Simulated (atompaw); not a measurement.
**Cutoff test, magnesium (Mg), PAW (atompaw)**

Mg (Z = 12), PAW, made with atompaw 4.2.0.5 (PBE, scalar-relativistic). Core [He], reference 2s2 2p6 3s2 3p0. Waves: 2s (bound): rc 1.05 bohr; 3s (bound): rc 1.05 bohr; 2p (bound): rc 0.75 bohr; 3p (bound, empty): rc 1.35 bohr. Local part: bessel scheme, radius 1.30 bohr. Core correction: smooth core density matched at 1.00 bohr. Augmentation charge: sinc compensation charge, radius 1.05 bohr; PAW radius 1.35 bohr; waves and projectors: modrrkj vanderbiltortho.

The pseudo-atom Hamiltonian at the reference potential is diagonalised in spherical Bessel functions j_l(qr) that vanish at 20 bohr, with q² up to the cutoff. All-electron valence levels (Ry): 2s -5.8685, 3s -0.3458, 2p -3.4261, 3p -0.0977.

**Question.** How do the lowest levels (Ry) of each channel move with the cutoff, and are there ghosts?

**Answer.**

```json
{"cutoff (Ry)": "8", "s #1": "-4.5468", "s #2": "-0.2553", "p #1": "-0.0843", "p #2": "0.0484", "p #3": "0.1663", "d #1": "0.0531", "f #1": "0.1079", "f #2": "0.2295", "Σ f·Δε (mRy)": "22874.7"}
{"cutoff (Ry)": "15", "s #1": "-5.4433", "s #2": "-0.3119", "p #1": "-0.0963", "p #2": "0.0454", "p #3": "0.1606", "d #1": "0.0531", "f #1": "0.1079", "f #2": "0.2295", "Σ f·Δε (mRy)": "20896.5"}
{"cutoff (Ry)": "21", "s #1": "-5.7508", "s #2": "-0.3353", "p #1": "-0.0985", "p #2": "0.0449", "p #3": "0.1595", "d #1": "0.0530", "f #1": "0.1079", "f #2": "0.2295", "Σ f·Δε (mRy)": "20221.9"}
{"cutoff (Ry)": "35", "s #1": "-5.8629", "s #2": "-0.3452", "p #1": "-0.1010", "p #2": "0.0445", "p #3": "0.1589", "d #1": "0.0530", "f #1": "0.1079", "f #2": "0.2295", "Σ f·Δε (mRy)": "19962.4"}
{"cutoff (Ry)": "45", "s #1": "-5.8675", "s #2": "-0.3458", "p #1": "-2.1822", "p #2": "-0.0977", "p #3": "0.0449", "d #1": "0.0530", "f #1": "0.1079", "f #2": "0.2295", "Σ f·Δε (mRy)": "7465.4"}
{"cutoff (Ry)": "60", "s #1": "-5.8678", "s #2": "-0.3458", "p #1": "-3.0837", "p #2": "-0.0977", "p #3": "0.0449", "d #1": "0.0530", "f #1": "0.1079", "f #2": "0.2295", "Σ f·Δε (mRy)": "2055.7"}
{"cutoff (Ry)": "90", "s #1": "-5.8685", "s #2": "-0.3458", "p #1": "-3.4004", "p #2": "-0.0977", "p #3": "0.0448", "d #1": "0.0530", "f #1": "0.1079", "f #2": "0.2295", "Σ f·Δε (mRy)": "153.7"}
{"cutoff (Ry)": "110", "s #1": "-5.8685", "s #2": "-0.3458", "p #1": "-3.4226", "p #2": "-0.0977", "p #3": "0.0448", "d #1": "0.0530", "f #1": "0.1079", "f #2": "0.2295", "Σ f·Δε (mRy)": "20.6"}
{"cutoff (Ry)": "160", "s #1": "-5.8685", "s #2": "-0.3458", "p #1": "-3.4246", "p #2": "-0.0977", "p #3": "0.0448", "d #1": "0.0530", "f #1": "0.1079", "f #2": "0.2295", "Σ f·Δε (mRy)": "8.5"}
{"cutoff (Ry)": "200", "s #1": "-5.8685", "s #2": "-0.3458", "p #1": "-3.4256", "p #2": "-0.0977", "p #3": "0.0448", "d #1": "0.0530", "f #1": "0.1079", "f #2": "0.2295", "Σ f·Δε (mRy)": "2.5"}
{"cutoff (Ry)": "300", "s #1": "-5.8685", "s #2": "-0.3458", "p #1": "-3.4259", "p #2": "-0.0977", "p #3": "0.0448", "d #1": "0.0530", "f #1": "0.1079", "f #2": "0.2295", "Σ f·Δε (mRy)": "0.5"}
{"cutoff (Ry)": "400", "s #1": "-5.8685", "s #2": "-0.3458", "p #1": "-3.4260", "p #2": "-0.0977", "p #3": "0.0448", "d #1": "0.0530", "f #1": "0.1079", "f #2": "0.2295", "Σ f·Δε (mRy)": "0.0"}
```

Result: no extra level below or beside the all-electron valence levels (s, p, d, f tested); 10 mRy is reached at 160 Ry and 1 mRy at 230 Ry.

Time and hardware: the atompaw run behind this needed 2.2 s (wall time) on one thread (processor not recorded).
